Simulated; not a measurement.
All-electron atom: Es72+ in [Ar] 3d9.

All-electron calculation, Dirac Kohn-Sham, PBE, spin-unpolarised, spherical densities, point nucleus; open shells are shared between the two j in proportion to 2j + 1. Program: a radial shooting solver on a logarithmic mesh with Libxc functionals.

Energy parts (hartree):
| part | energy |
|---|---|
| total | -28841.3582 |
| kinetic | 38257.0204 |
| electron-nucleus | -70605.1677 |
| Hartree | 3857.0265 |
| exchange-correlation | -350.2374 |

Orbitals (lengths in bohr, moments of r in powers of bohr; <r^-3> diverges for s and p1/2):
orbital  occ.  eigenvalue (hartree)      <r^2>  <1/r>  <r^-3>       <r^4>  small-component weight
1s1/2       2             -5298.540  0.0002103  142.0       -   1.301e-07                1.52e-01
2s1/2       2             -1167.770   0.003043  36.60       -  0.00001674                3.66e-02
2p1/2       2             -1135.596   0.002060  36.39       -   9.346e-06                3.67e-02
2p3/2       4             -929.8537   0.003201  24.92   46690  0.00002011                3.00e-02
3s1/2       2             -427.6020    0.01896  13.51       -   0.0005415                1.33e-02
3p1/2       2             -413.8413    0.01682  13.37       -   0.0004478                1.32e-02
3p3/2       4             -362.6822    0.02211  10.31   12810   0.0007515                1.14e-02
3d3/2     3.6             -343.0765    0.01621  10.18    2310   0.0004490                1.11e-02
3d5/2     5.4             -332.9114    0.01757  9.613    1701   0.0005174                1.07e-02

The highest occupied level is 3d5/2 at -9059.0 eV. The density falls to 0.001 e/bohr^3 at r = 0.47 bohr.

The run behind this took 0.08 s of wall time on one thread (processor not recorded).
